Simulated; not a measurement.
All-electron atom: Rn4+ in [Hg] 6p2.

Calculated with a radial shooting solver on a logarithmic mesh with Libxc functionals: Dirac Kohn-Sham, HCTH/407, spin-unpolarised, spherical densities, point nucleus; open shells fill j = l - 1/2 first.

Energy parts (eV):
total: -643021.56
kinetic: 763210.81
electron-nucleus: -1635951.52
Hartree: 241589.67
exchange-correlation: -11870.52

Orbitals (lengths in bohr, moments of r in powers of bohr; r(max) is where P^2 peaks):
| orbital | occ. | eigenvalue (eV) | r(max) | <r> |
|---|---|---|---|---|
| 1s1/2 | 2 | -98476.52 | 0.009117 | 0.01504 |
| 2s1/2 | 2 | -17963.29 | 0.05363 | 0.06250 |
| 2p1/2 | 2 | -17285.09 | 0.03889 | 0.05102 |
| 2p3/2 | 4 | -14533.84 | 0.04708 | 0.06044 |
| 3s1/2 | 2 | -4440.452 | 0.1510 | 0.1625 |
| 3p1/2 | 2 | -4133.156 | 0.1403 | 0.1532 |
| 3p3/2 | 4 | -3510.459 | 0.1567 | 0.1703 |
| 3d3/2 | 4 | -3012.770 | 0.1211 | 0.1474 |
| 3d5/2 | 6 | -2882.221 | 0.1256 | 0.1525 |
| 4s1/2 | 2 | -1092.585 | 0.3378 | 0.3562 |
| 4p1/2 | 2 | -957.1565 | 0.3345 | 0.3560 |
| 4p3/2 | 4 | -800.3025 | 0.3673 | 0.3912 |
| 4d3/2 | 4 | -581.3850 | 0.3566 | 0.3918 |
| 4d5/2 | 6 | -552.1083 | 0.3663 | 0.4027 |
| 4f5/2 | 6 | -265.7602 | 0.3178 | 0.4031 |
| 4f7/2 | 8 | -258.6608 | 0.3222 | 0.4089 |
| 5s1/2 | 2 | -244.8627 | 0.7197 | 0.7679 |
| 5p1/2 | 2 | -195.6688 | 0.7477 | 0.8090 |
| 5p3/2 | 4 | -162.6613 | 0.8213 | 0.8923 |
| 5d3/2 | 4 | -91.9586 | 0.9165 | 1.044 |
| 5d5/2 | 6 | -87.4151 | 0.9429 | 1.076 |
| 6s1/2 | 2 | -61.4206 | 1.600 | 1.741 |
| 6p1/2 | 2 | -48.1983 | 1.769 | 1.951 |
| 6p3/2 | 0 | -42.8720 | 1.948 | 2.148 |
| 6d3/2 | 0 | -26.8684 | 2.568 | 2.827 |
| 6d5/2 | 0 | -26.2858 | 2.645 | 2.888 |
| 7s1/2 | 0 | -25.4925 | 3.410 | 3.505 |
| 5f5/2 | 0 | -24.4358 | 1.584 | 2.074 |
| 5f7/2 | 0 | -24.1782 | 1.617 | 2.107 |
| 7p1/2 | 0 | -21.1320 | 3.766 | 3.884 |

The highest occupied level is 6p1/2 at -48.198 eV. The density falls to 0.001 e/bohr^3 at r = 3.45 bohr. For comparison, the ionisation energy in NIST's Atomic Spectra Database is 53 eV (theoretical). In exact Kohn-Sham theory the highest level is minus the ionisation energy, but local and semilocal functionals leave it too shallow, through self-interaction and a potential that decays too fast; potentials with the right tail come closer. Summed over all electrons, <r^2> = 40.92 bohr^2, which gives a Langevin (diamagnetic) susceptibility term of -32.4 x 10^-6 cm^3/mol.

Beside tabulated values, note that spin-unpolarised runs miss the spin-polarisation part of the exchange energy of open shells.

Cost: the calculation behind this took 0.29 s of wall time on one thread of Arm Neoverse N1. The host was shared with other jobs.
